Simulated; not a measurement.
Geometry (Å), basis aug-cc-pVDZ:
```xyz
5

Ga     0.33230     0.09962     0.36597
O      0.54447     0.03557    -1.56196
H     -0.29119    -0.18596    -1.99133
O     -1.55636    -0.33894     0.44754
H     -1.91486    -0.47542    -0.43824
```

Output of a run of the program:

```
WARN dft: RAYON_NUM_THREADS=1 ignored (pool sized by the plan → 1); use --threads N
Functional definition: HF
integrals: 0.13 GiB planned
1014 factors; integrals over basis functions are off by at most 8.5e-4 eV
mean field: 0.39 GiB planned
mean field evaluation 1: about -56440.1539 eV, gradient 2.6e1 eV
mean field evaluation 2: about -56440.1567 eV, gradient 2.6e1 eV
mean field evaluation 4: about -56441.8420 eV, gradient 2.7e0 eV
mean field evaluation 8: about -56441.8813 eV, gradient 7.0e-4 eV
mean field evaluation 16: about -56441.8777 eV, gradient 1.6e-1 eV
mean field -56441.88131584 eV, -2074.2008806761 hartree, gradient 2.0e-6 eV, S^2 0.000000; 0 other end points of the search recorded, 0 dependent functions left out
16 core orbitals not correlated, not the lowest: weight in the atoms' cores, before any rotation towards them, 0.852 or more for the frozen orbitals, at most 0.144 for the correlated occupied ones
reference -56441.88131584 eV, -2074.2008806761 hartree; 9, 9 occupied and 75, 75 virtual orbitals, 1014 factors
densities: 0.45 GiB planned
second order -13.58293207 eV of doubles, -0.00000000 eV of singles
coupled cluster: 0.32 GiB planned
cycle   1  -13.37246924 eV  change    2.1e-1 eV  update   1.2e-1
cycle   2  -13.76983724 eV  change   -4.0e-1 eV  update   4.1e-2
cycle   3  -13.89808951 eV  change   -1.3e-1 eV  update   2.3e-2
cycle   4  -13.88978288 eV  change    8.3e-3 eV  update   5.8e-3
cycle   5  -13.88462502 eV  change    5.2e-3 eV  update   2.9e-3
cycle   6  -13.88599034 eV  change   -1.4e-3 eV  update   1.1e-3
cycle   7  -13.88604622 eV  change   -5.6e-5 eV  update   4.7e-4
cycle   8  -13.88570868 eV  change    3.4e-4 eV  update   2.1e-4
cycle   9  -13.88567705 eV  change    3.2e-5 eV  update   7.9e-5
cycle  10  -13.88576247 eV  change   -8.5e-5 eV  update   3.4e-5
cycle  11  -13.88572568 eV  change    3.7e-5 eV  update   1.7e-5
cycle  12  -13.88572616 eV  change   -4.8e-7 eV  update   6.7e-6
cycle  13  -13.88573157 eV  change   -5.4e-6 eV  update   2.7e-6
perturbative correction -0.46667007 eV, -0.0171498086 hartree
the calculation of the forces begins
Total energy: -56456.23371749 eV, -2074.7283217079 hartree
Atom 0 at     0.332297     0.099624     0.365965 Å, force     0.128502     0.038526     0.141522 eV/Å
Atom 1 at     0.544467     0.035575    -1.561963 Å, force     0.266128     0.060321    -0.036504 eV/Å
Atom 2 at    -0.291190    -0.185963    -1.991325 Å, force    -0.231438    -0.061945    -0.128898 eV/Å
Atom 3 at    -1.556361    -0.338945     0.447542 Å, force    -0.054202     0.003215     0.269902 eV/Å
Atom 4 at    -1.914856    -0.475418    -0.438240 Å, force    -0.108991    -0.040116    -0.246023 eV/Å
Dipole moment:    -0.204524    -0.061317    -0.225247 e Å
```

**Question.** Write an input that produces this run.

**Answer.** Several could match; the one computed here: 
Input:
```yaml
crystal:
  periodic: [false, false, false]
  atoms:
    - {symbol: Ga, position_ang: [0.33229674, 0.09962386, 0.36596543]}
    - {symbol: O, position_ang: [0.54446695, 0.03557473, -1.56196276]}
    - {symbol: H, position_ang: [-0.29118963, -0.18596325, -1.99132501]}
    - {symbol: O, position_ang: [-1.55636113, -0.33894457, 0.44754231]}
    - {symbol: H, position_ang: [-1.91485587, -0.47541784, -0.43823955]}
basis:
  gaussian:
    orbitals: aug-cc-pVDZ
total_charge: -1
magnetization: {spin_polarized: false}
correlation: {method: ccsd_t, electrons: outside_noble_gas}
output: {forces: true}
```
